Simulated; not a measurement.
A set of 12 reactions (substitution), with CCSD(T)/CBS values in kJ/mol:

| reaction | ΔE |
| --- | --- |
| `CC[O][GeH3]` + `C[Se]C=N` → `C/N=C\[Se]C` + `C[O][GeH3]` | 22.7 |
| `C[O][SbH][NH2]` + `NCCN` → `CNCCN` + `[NH2][SbH][OH]` | -26.7 |
| `OCO[SiH2]F` + `O=CO` → `O=COCO` + `O[SiH2]F` | -14.9 |
| `C=COCCO` + HBr → `C=CBr` + `OCCO` | 8.6 |
| `C=[CH][AlH][CH3]` + `N[Si](N)(F)F` → `CN[Si](N)(F)F` + `C=[CH][AlH2]` | 85.2 |
| `ClBC[O][GeH3]` + NH₃ → `NCBCl` + `[OH][GeH3]` | -18.3 |
| `OC([SiH3])Br` + HBr → `[SiH3]C(Br)Br` + H₂O | -25.9 |
| `C#CCOC=O` + `CC=N` → `C#C/N=C\C` + `COC=O` | 12.5 |
| `C[SiH]1CCO1` + `NB(Cl)Cl` → `CNB(Cl)Cl` + `C1C[SiH2]O1` | 82.0 |
| `C[SiH]1SS1` + `O[SiH](F)O[SiH2]F` → `CO[SiH](F)O[SiH2]F` + `[SiH2]1SS1` | 111.7 |
| `CCC(C)CS` + NH₃ → `CCC(C)N` + CH₃SH | 35.9 |
| `CCC1=CS1` + `[NH2][InH2]` → `C[NH][InH2]` + `CC1=CS1` | 43.1 |

Program: an electronic-structure code. Geometries: PBE0-D4/def2-TZVP. ΔE: electronic, gas phase. CCSD(T)/CBS adds triple-zeta CCSD(T) − MP2 to the extrapolated MP2 energy (def2 sets, frozen cores). This one scheme is used for every species. Double bonds are as drawn, so ΔE can hold a change between cis and trans. Functionals use def2-TZVPP. B3LYP here is the variant with VWN-RPA as its local correlation; programs differ in this. def2 core potentials past Kr. For Br, Ge, In, Sb, Se outer-core shells are correlated without core-valence functions, which leaves a few kJ/mol of doubt a bond. Scalar relativity is left out up to krypton. Each species was taken in one conformer, which may not be the lowest.

(1) Give the mean, mean absolute and largest difference (level minus CCSD(T)/CBS, kJ/mol) for: r2SCAN-D4, ωB97M-V, B2PLYP, PBE, r2SCAN, PBE0, B3LYP, HF/def2-TZVPP, MP2/def2-TZVPP, SCS-MP2/def2-TZVPP, CCSD(T)/def2-TZVPP, HF/def2-QZVPP, SCS-MP2/def2-QZVPP, HF/CBS(def2). (An estimate is asked.)

The largest T1 diagnostic in the set is 0.016, for `C[NH][InH2]` (customary mark 0.02).

CCSD(T)/CBS is a level of theory with its own doubt, and the functionals carry their triple-zeta basis error, so these figures describe this set and don't rank the functionals.

Answers

(1) The calculation gave: 
```csv
level,mean,mean absolute,largest
r2SCAN-D4,0.3,5.2,-18.4
ωB97M-V,1.4,2.9,12.2
B2PLYP,-0.9,3.8,11.8
PBE,-2.3,6.0,-20.4
r2SCAN,0.0,5.5,-18.4
PBE0,-1.2,4.8,15.6
B3LYP,-1.7,6.8,21.0
HF/def2-TZVPP,-0.2,8.5,24.2
MP2/def2-TZVPP,0.0,2.7,6.4
SCS-MP2/def2-TZVPP,-1.0,1.6,-4.5
CCSD(T)/def2-TZVPP,0.1,1.7,5.7
HF/def2-QZVPP,-0.3,8.6,23.6
SCS-MP2/def2-QZVPP,-1.0,1.5,-3.8
HF/CBS(def2),-0.4,8.6,23.5
```

Wall-clock times of runs on species here (2 to 18 atoms): PBE0-D4/def2-TZVPP single point (46 runs), 0.2 to 12 s each on 2 to 4 threads, plus one NVIDIA H100 GPU for 3 of the runs; wB97M-V/def2-TZVPP single point (46 runs), 0.55 to 32 s each on 2 to 4 threads, plus one NVIDIA H100 GPU for 3 of the runs; MP2/def2-QZVPP single point (37 runs), 3.6 to 60 s each on 2 to 4 threads, plus one NVIDIA H100 GPU for 4 of the runs; PBE0-D4/def2-TZVP vibrational analysis (33 runs), 0.8 s to 6.4 min each on 2 to 4 threads. They ran on various AMD EPYC, Arm Neoverse and Intel Xeon processors (where recorded). Some hosts and some GPUs were shared, and the program was a development build.
